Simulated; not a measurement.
Isolated molecules relaxed with PBE0-D4/def2-TZVP; ΔE leaves out vibrations. CCSD(T)/CBS is the MP2 limit (def2-TZVPP, def2-QZVPP) plus CCSD(T) − MP2 in def2-TZVPP, frozen cores. This one scheme is used for every species. Functionals use def2-TZVPP. One conformer a species, not always the lowest.

Consider the ligand exchange at the Al–C bond: `B[CH2][AlH][OH]` + CH₃SH → `C[S][AlH][OH]` + `BC`.

Problem. Is it downhill or uphill in electronic energy at CCSD(T)/CBS, and by how much? (Best estimate.)

Solution. The program gave: Downhill: ΔE = -17.1 kcal/mol.

Problem. What do these levels give: r2SCAN-D4, PBE, BHLYP, LC-ωPBE, RPA@PBE/def2-TZVPP, MP2/CBS(def2)? (An estimate is asked.)

Solution. Computed: r2SCAN-D4 -16.9, PBE -15.8, BHLYP -18.0, LC-ωPBE -16.7, RPA@PBE/def2-TZVPP -15.3, MP2/CBS(def2) -17.7 kcal/mol.

Largest T1 diagnostic among the species: 0.013.

From PBE to PBE0 (25 % exact exchange), in def2-TZVPP and without D4, ΔE moves by −0.9 kcal/mol. In def2-TZVPP, CCSD(T) changes the Hartree–Fock value by +3.7 kcal/mol (the triples alone add +0.3 kcal/mol) and MP2 changes it by +3.2 kcal/mol. At CCSD(T), def2-SVP lies +1.1 kcal/mol from the extrapolated value and def2-TZVPP +0.7 kcal/mol.

Wall times of runs on species here (6 to 10 atoms): CCSD(T)/def2-SVP single point (4 runs), 0.2 to 3.2 s each; PBE0-D4/def2-TZVP vibrational analysis (4 runs), 7.5 s to 2.5 min each. They ran on 2 to 4 threads of various Arm Neoverse and Intel Xeon processors (where recorded). Some hosts were shared, so the times are rough. The program was a development build.
